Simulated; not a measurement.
**Ligand exchange: C4H8O + GaH(NH2)2 → C3H7NO + GaH(CH3)(NH2)**

Species: C4H8O (2-butanone) `CCC(C)=O`, singlet; GaH(NH2)2, singlet; C3H7NO (propionamide) `CCC(N)=O`, singlet; GaH(CH3)(NH2), singlet. The partners trade CH3 for NH2: C–CH3 and Ga–NH2 bonds give way to C–NH2 and Ga–CH3.

Shapes, held fixed at every level: PBE0-D4/def2-TZVP. Flexible molecules stand in one conformer, not always the lowest. Programs: an electronic-structure code. Electronic energies: no zero-point or thermal term.

| level | kind | ΔE (kJ/mol) | less CCSD(T)/def2-TZVPP | core time (sum over the molecules) |
| --- | --- | --- | --- | --- |
| HF/def2-TZVPP | Hartree–Fock | +1.0 | +2.3 | – |
| PBE-D4/def2-TZVPP | GGA | -18.6 | -17.3 | 37 s |
| r2SCAN-D4/def2-TZVPP | meta-GGA | -15.1 | -13.8 | 62 s |
| B3LYP-D4/def2-TZVPP | global hybrid | -10.1 | -8.8 | 53 s |
| PBE0-D4/def2-TZVPP | global hybrid | -15.5 | -14.2 | 34 s |
| wB97M-V/def2-TZVPP | range-separated hybrid | -9.0 | -7.7 | 2.3 min |
| CCSD/def2-TZVPP | coupled cluster or CI | +0.2 | +1.5 | – |
| CCSD(T)/def2-TZVPP | coupled cluster or CI | -1.3 | 0.0 | 30 min |

The highest level, CCSD(T)/def2-TZVPP, gives ΔE = -1.3 kJ/mol; the levels span -18.6 to +1.0. That is about zero within the method's error. They disagree on the sign: 2 of 8 are positive. The column of differences is taken from that level and isn't an error. No measured value is set beside it here. Relativity is left out for Ga. Outer-core shells of Ga are correlated in most correlated rows, in sets that cover them unevenly. Core time is wall time times threads, on shared x86 and Arm servers, and rough.

Timing: 27 timed runs behind this (inputs of 8 to 13 atoms) took 1.7 s to 2.7 min of wall time each (median 4.1 s), on 2 to 4 threads of various AMD EPYC and Arm Neoverse processors (where recorded), plus one NVIDIA H100 GPU for one of the runs. Some hosts and some GPUs were shared with other jobs. The program was a development build.
